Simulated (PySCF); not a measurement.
Correlation energy of Rn⁵³⁺ (radon, charge +53)

[Ar] 3d10 4s2 4p3, high-spin 4S determinant. All numbers are calculated (PySCF 2.14, the spin-free X2C one-electron Hamiltonian (Gaussian nucleus), in an even-tempered Gaussian basis (18 s from 7.4 bohr⁻², ratio 2.5; 14 p from 9.7 bohr⁻², ratio 2.5; 8 d from 17 bohr⁻², ratio 2.5; 4 f from 46 bohr⁻², ratio 2.7; 4 g from 69 bohr⁻², ratio 2.7)). Frozen: [Ne]; 23 electrons correlated; the 32 highest virtual orbitals of each spin left out.

```tsv
level	correlation energy (mhartree)
CCSD	-1119.5
(T)	-1.62
CCSD(T)	-1121.1
```

Diagnostics: T1 = 0.00018, D1 = 0.0007, largest double amplitude 0.021.

Spin-orbit coupling is strong in this species (close to jj coupling), so the high-spin LS determinant is a model state, not a physical level.

Cost of the coupled-cluster step: 410 s of wall time on 2 threads of Neoverse-V2 (shared host), for 23 correlated electrons.

At this charge the one-electron X2C treatment keeps the bare 1/r₁₂, with no two-electron picture change or Breit term. The effect here is smaller than on the frozen 1s shell; and a scalar Hamiltonian misses the large spin-orbit splitting of the p shells, which matters for ns² → np² pairs.

Spin-orbit coupling is strong in this species, so the high-spin LS determinant is a model state.
